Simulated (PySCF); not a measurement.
PySCF input file for Al(H)2(F)(AsH3) (AlAsFH5), SMILES [AsH3].[F][AlH2] (of its parts, which are bonded in the computed structure), neutral, multiplicity 1, KT2/pcSseg-1. The structure is a stationary point at B3LYP-D3(BJ)/def2-SVP.

```python
import numpy as np
from pyscf import gto, scf, dft
from pyscf.prop.nmr import rks as nmr

mol = gto.M(
    atom='''
    Al   -0.61361989   -1.53949441    0.00000000
    H    -1.36006308   -1.59834567    1.39761252
    H    -1.36006307   -1.59834568   -1.39761254
    F     1.00817890   -2.00570150    0.00000000
    As    0.02602022    1.08597880   -0.00000000
    H     0.88113489    1.60978285    1.13548276
    H     0.88113490    1.60978285   -1.13548275
    H    -0.99736249    2.20456624   -0.00000001
    ''',
    basis='pcSseg-1',
    charge=0,
    spin=0,
    max_memory=1600,
    verbose=3,
)
mf = dft.RKS(mol, xc='kt2')
mf.grids.level = 3
mf.conv_tol = 1e-10
mf.max_cycle = 100
mf.kernel()
n = nmr.NMR(mf)
n.verbose = 2
n.max_cycle_cphf = 60
sigma = n.kernel()
print('atom   isotropic/ppm   span/ppm')
for i, s in enumerate(sigma):
    w = np.linalg.eigvalsh((s + s.T) / 2)
    print(f'{mol.atom_symbol(i):2s}{i + 1:3d} {w.mean():14.3f} {w[2] - w[0]:11.3f}')
```

Log of the run:

```
converged SCF energy = -2593.42375216117
atom   isotropic/ppm   span/ppm
Al  1        437.481     106.582
H   2         26.373       7.752
H   3         26.373       7.752
F   4        353.330      73.707
As  5       1808.763      66.994
H   6         27.698      17.717
H   7         27.698      17.717
H   8         27.798      18.327
```

The run converged.
